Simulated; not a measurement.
All-electron atom: Md VIII in [Rn] 5f8 (the NIST ground configuration).

All-electron calculation, non-relativistic Kohn-Sham, PBE, spin-polarised, spherical densities, point nucleus; open shells are filled with parallel spins first (spin-orbit coupling, left out, can overturn this in heavy ions); relativity is left out, which matters for an element this heavy. Program: a radial shooting solver on a logarithmic mesh with Libxc functionals.

Energy parts (hartree):
part                       energy
total                 -32022.1516
kinetic                32016.5257
electron-nucleus      -75608.3865
Hartree                12073.3013
exchange-correlation    -503.5921

Orbitals (lengths in bohr, moments of r in powers of bohr; <r^-3> diverges for s and p1/2; r(90%) holds 90 % of the orbital's charge):
orbital,occ.,eigenvalue (hartree),<1/r>,<r^-3>,r(90%),<r^2>
1s down,1,-4485.585,100.4,-,0.0266,0.0002990
1s up,1,-4485.585,100.4,-,0.0266,0.0002990
2s up,1,-796.2086,23.91,-,0.0955,0.004559
2s down,1,-796.2038,23.91,-,0.0955,0.004559
2p up,3,-772.9120,23.96,37660,0.0847,0.003339
2p down,3,-772.9093,23.96,37660,0.0847,0.003339
3s up,1,-209.8878,9.496,-,0.224,0.02707
3s down,1,-209.8308,9.497,-,0.224,0.02707
3p up,3,-198.2541,9.467,8701,0.217,0.02458
3p down,3,-198.2015,9.468,8703,0.217,0.02458
3d up,5,-176.5118,9.430,1600,0.194,0.01843
3d down,5,-176.4728,9.431,1601,0.193,0.01843
4s up,1,-58.47981,4.385,-,0.459,0.1176
4s down,1,-58.45845,4.385,-,0.459,0.1176
4p up,3,-52.92856,4.314,2355,0.461,0.1169
4p down,3,-52.90578,4.315,2355,0.461,0.1168
4d up,5,-42.53107,4.178,403.1,0.462,0.1133
4d down,5,-42.50384,4.179,403.1,0.462,0.1132
4f up,7,-27.99193,3.976,109.5,0.450,0.1007
4f down,7,-27.94874,3.976,109.5,0.450,0.1006
5s up,1,-16.02649,2.108,-,0.909,0.4676
5s down,1,-15.85693,2.112,-,0.908,0.4664
5p up,3,-13.73002,2.023,617.2,0.944,0.4995
5p down,3,-13.55690,2.028,620.6,0.943,0.4983
5d up,5,-9.62305,1.841,92.13,1.04,0.5849
5d down,5,-9.44504,1.844,92.56,1.04,0.5847
6s up,1,-4.91628,0.9749,-,1.87,1.977
6s down,1,-4.83057,0.9614,-,1.89,2.017
5f up,7,-4.60537,1.477,17.07,1.32,0.8820
5f down,1,-4.43487,1.470,16.94,1.33,0.8991
6p up,3,-4.15526,0.9011,130.6,2.02,2.289
6p down,3,-4.08522,0.8875,125.2,2.04,2.340

The highest occupied level is 6p down at -111.16 eV. The spin density at the nucleus is -0.368 e/bohr^3 (1s 0.005, 2s -0.693, 3s -1.347, 4s -0.331, 5s -3.667, 6s 5.665).

Timing: the calculation behind this needed 0.27 s (wall time) on one thread (processor not recorded).
